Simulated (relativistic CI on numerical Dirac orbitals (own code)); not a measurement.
Computed by Dirac-Coulomb-Breit CI, KLI orbitals optimised for each configuration, a model potential for QED, unscaled Slater integrals (own radial code, finite nucleus).

Configurations in the expansion (outside the closed core [Ar]): 3d10 4s2, 3d10 4s 4p, 3d10 4p2, 3d10 4s 4d, 3d10 4s 4f, 3d10 4d2, 3d10 4p 4d, 3d10 4f2, 3d10 4p 4f, 3d10 4d 4f, 3d10 4s 5s, 3d10 4s 5p, 3d10 4s 5d, 3d10 4s 5f, 3d10 4s 5g, 3d10 4s 6s, 3d10 4s 6p, 3d9 4s2 4p, 3d10 4s 6d, 3d10 4s 6f, 3d10 4s 7s, 3d9 4s2 4d, 3d9 4s2 4f, 3d9 4s2 5s, 3d9 4s2 5p, 3d9 4s2 5d. Double excitations out of closed p, d and f shells are left out; levels of such configurations are missing from the list, as are those of other unlisted configurations, and high levels can miss mixing partners. These lack a partner that the ground configuration has and come out too high: 3d9 4s2 4p, 3d9 4s2 4d, 3d9 4s2 4f, 3d9 4s2 5s, 3d9 4s2 5p.

At this charge energies of transitions that change n are usually good to better than 1 %, and those within a shell (Δn = 0) to a few per cent.

Outline of the computed level scheme of Db LXXVI. Lowest level of each configuration: 3d10 4s2 1S_0 at 0.00 eV; 3d10 4s 4p 3P°_0 at 167.82 eV; 3d10 4p2 3P_0 at 380.49 eV; 3d10 4s 4d 3D_1 at 1109.15 eV; 3d10 4p 4d 3F°_2 at 1285.41 eV; 3d10 4s 4f 3F°_2 at 1512.60 eV; 3d10 4p 4f 3G_3 at 1696.89 eV; 3d10 4d2 3F_2 at 2230.47 eV.

Some strong electric-dipole decays among the lowest 45 levels: 3d10 4d2 3P_0 → 3d10 4p 4d 3D°_1 (3.0e+13 s⁻¹); 3d10 4p2 1S_0 → 3d10 4s 4p 1P°_1 (2.4e+13 s⁻¹); 3d10 4s 4d 3D_2 → 3d10 4s 4p 3P°_1 (2.0e+13 s⁻¹); 3d10 4p 4d 3D°_1 → 3d10 4p2 3P_0 (2.0e+13 s⁻¹); 3d10 4p 4d 3F°_3 → 3d10 4s 4d 3D_2 (1.7e+13 s⁻¹); 3d10 4s 4p 1P°_1 → 3d10 4s2 1S_0 (1.7e+13 s⁻¹); 3d10 4d2 3F_2 → 3d10 4p 4d 3F°_2 (1.5e+13 s⁻¹); 3d10 4d2 3P_1 → 3d10 4p 4d 3P°_2 (1.5e+13 s⁻¹).

LS names give the leading component of a level, which can be under half, so a name can repeat, a term be missing and a line seem to break the LS rules.

The calculation behind this took 1.7 s of wall time on one thread of Arm Neoverse V2. The host was shared with other jobs, which can slow a run.
